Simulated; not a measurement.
Q: Bh0.8+, 106.2 electrons, occupied as [Rn] 5f14 6d(3/2: 4, 5/2: 0.2) 7s2 (fractional occupations, a model configuration). Method: Dirac Kohn-Sham, PBE, spin-unpolarised, spherical densities, finite nucleus; Fermi nuclear charge, rms radius 5.97 fm (estimated from 0.836 A^(1/3) + 0.57 fm); computed with a radial shooting solver on a logarithmic mesh with Libxc functionals. Some entries of the table are withheld. Estimate them.

orbital  occ.  eigenvalue (eV)  <r^2> (bohr^2)  <1/r> (bohr^-1)
1s1/2       2        -169253.1       0.0001652            166.1
2s1/2       2        -33639.32        0.002367            43.79
2p1/2       2              (1)        0.001554            44.12
2p3/2       4              (2)        0.002704            27.22
3s1/2       2        -8893.002         0.01551            15.53
3p1/2       2        -8440.871         0.01364            15.52
3p3/2       4        -6433.747         0.01962            11.02
3d3/2       4        -5724.742         0.01443            10.92
3d5/2       6        -5362.440         0.01597            10.19
4s1/2       2        -2471.090         0.07005            6.637
4p1/2       2              (3)         0.06836            6.548
4p3/2       4              (4)         0.09294            5.015
4d3/2       4        -1352.867         0.08905            4.846
4d5/2       6        -1257.997         0.09623            4.585
4f5/2       6        -810.7270         0.08406            4.362
4f7/2       8        -783.3809         0.08727            4.265
5s1/2       2        -609.9599          0.2769            3.047
5p1/2       2        -515.7510          0.2902              (5)
5p3/2       4        -361.6049          0.3935              (6)
5d3/2       4        -224.1316          0.4568              (7)
5d5/2       6        -201.8025          0.4961              (8)
6s1/2       2        -103.1868           1.245            1.306
6p1/2       2         -72.1015           1.477              (9)
6p3/2       4         -44.4796           2.212             (10)
5f5/2       6         -44.3977          0.7975            1.595
5f7/2       8         -40.3164          0.8429            1.551
7s1/2       2         -13.0206           8.537           0.4607
6d3/2       4         -11.7410           4.760           0.6398
6d5/2     0.2          -9.9823           5.575           0.5903

A: 
(1) 2p1/2 eigenvalue (eV): -32699.14
(2) 2p3/2 eigenvalue (eV): -24308.73
(3) 4p1/2 eigenvalue (eV): -2253.785
(4) 4p3/2 eigenvalue (eV): -1692.748
(5) 5p1/2 <1/r> (bohr^-1): 2.941
(6) 5p3/2 <1/r> (bohr^-1): 2.345
(7) 5d3/2 <1/r> (bohr^-1): 2.134
(8) 5d5/2 <1/r> (bohr^-1): 2.026
(9) 6p1/2 <1/r> (bohr^-1): 1.187
(10) 6p3/2 <1/r> (bohr^-1): 0.9281

The calculation behind this took 0.23 s of wall time on one thread (processor not recorded).
